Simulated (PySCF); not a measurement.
Someone meant to run PySCF with M062X/def2-SVP on C2H6Zn, charge -1, doublet, geometry from GFN2-xTB (such geometries of metal compounds can be far from the true shape) (a state made from the parent by changing its charge; the spin is typed, not shown lowest) (in this run its highest filled SCF level lies above zero, so its values depend strongly on the basis, on diffuse functions most of all).

Input for PySCF:
```python
from pyscf import gto, scf, dft

mol = gto.M(
    atom='''
Zn    0.17759845   -0.49094132    0.13229608
C     1.32147960    0.97021973   -1.47352980
H     2.31271718    0.65165162   -1.82828766
H     1.45764629    1.96698810   -1.03361241
H     0.70453769    1.11057171   -2.37174891
C    -1.85600265    0.51046515    1.07390291
H    -2.76985616   -0.08881283    0.94903778
H    -2.04018173    1.46487311    0.56600317
H    -1.78567864    0.73885854    2.14748685
''',
    basis='def2-svp',
    charge=-1,
    spin=2,
    verbose=4,
)

mf = dft.UKS(mol)
mf.xc = 'm062x'
mf.kernel()
```

Output, abridged:

```
Traceback (most recent call last):
  File "input.py", line 3, in <module>
  File "site-packages/pyscf/gto/mole.py", line 119, in M
  File "site-packages/pyscf/gto/mole.py", line 2604, in build
  File "site-packages/pyscf/gto/mole.py", line 2392, in nelec
RuntimeError: Electron number 49 and spin 2 are not consistent
Note mol.spin = 2S = Nalpha - Nbeta, not 2S+1
```

Problem. Diagnose this run.

Solution. spin was given the multiplicity 2S+1, but PySCF reads 2S. The program stops before any SCF cycle: `RuntimeError: Electron number 49 and spin 2 are not consistent`. Mend: spin=1.
```diff
     charge=-1,
-    spin=2,
+    spin=1,
 )
```
The mended run converges to -1858.75748 Eh.
